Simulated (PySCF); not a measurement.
States of one metal complex from SC-NEVPT2 in the d shell, PySCF, above the ground state:

```csv
2S+1,degeneracy,energy / cm⁻¹,f (electric dipole)
5,2,0,–
5,2,15920,5.1e-05
3,2,18103,–
5,1,18385,4.0e-04
3,1,18581,–
3,1,20877,–
3,1,20906,–
3,2,21032,–
3,2,22308,–
3,2,22549,–
3,1,23902,–
3,2,24798,–
```

Task: Which of these complexes, all computed at model or optimised geometries, gave the data?
A. [CrF4]2- (d4, square planar)
B. [MnF6]3- (d4, octahedral)
C. MnF3 (d4, trigonal planar)
D. [Cr(NCO)4]2- (d4, nearly square planar)

Result: C. MnF3 (d4, trigonal planar) has 5E', then 5E'' at 15920, 3E'' at 18103 cm⁻¹ (NEVPT2). The others: [CrF4]2- (d4, square planar) has 5B1g, then 5B2g at 15543, 3Eg at 16770 cm⁻¹ (NEVPT2); [Cr(NCO)4]2- (d4, nearly square planar) has 5B2, then 3B2 at 17955, 3E at 18120 cm⁻¹ (NEVPT2); [MnF6]3- (d4, octahedral) has 5Eg, then 3T1g at 9139, 5T2g at 15121 cm⁻¹ (NEVPT2).

On MnF3: The ground state is orbitally degenerate in this regular structure, which would distort (Jahn–Teller). NEVPT2 lifts 5A1' from 14602 to 18385 cm⁻¹; on the d shell alone such lifts tend to overshoot. NEVPT2 on the d shell alone tends to put d–d bands too high for such charged or covalently bound ions.

Timing: 4 timed runs behind this (inputs of 4 to 13 atoms) needed 6 to 51 s of wall time each, on one thread of various Arm Neoverse and Intel Xeon processors. The hosts were shared, so the times are rough.
